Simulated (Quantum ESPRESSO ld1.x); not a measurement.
The curium ion Cm3+, 93 electrons, occupied as [Rn] 5f6.5 6d0.5 (fractional occupations, a model configuration). Calculated with ld1.x of Quantum ESPRESSO 7.5: scalar-relativistic Kohn-Sham, relativistic LDA (MacDonald-Vosko exchange, VWN5 correlation), spin-unpolarised, spherical densities, point nucleus.

Radial electron density D(r) = 4 pi r^2 rho(r):

```
   r/bohr * D(r) (the largest magnitude, 189, reaches the edge; | marks zero)
0.0007085 |    *
0.0009602 |       *
 0.001301 |          *
 0.001764 |               *
  0.00239 |                    *
 0.003239 |                           *
  0.00439 |                                 *
 0.005998 |                                      *
 0.008129 |                                        *
  0.01102 |                                      *
  0.01493 |                                   *
  0.02023 |                                     *
  0.02742 |                                              *
  0.03717 |                                                      *
  0.05037 |                                                   *
  0.06827 |                                           *
  0.09252 |                                                 *
   0.1254 |                                                   *
   0.1699 |                                    *
   0.2303 |                                   *
   0.3121 |                                    *
    0.423 |                   *
   0.5733 |            *
   0.7832 |          *
    1.061 |     *
    1.439 |   *
     1.95 | *
    2.642 *
    3.581 *
    4.853 *
    6.577 *
```

D(r) has 4 maxima, at r = 0.00787, 0.0399, 0.112, 0.272 bohr, and minima at 0.0162, 0.0705, 0.196 bohr, inside which lie 1.83, 10.79, 30.20 electrons.

Cost: the run behind this took 2 s of wall time on one thread (processor not recorded).
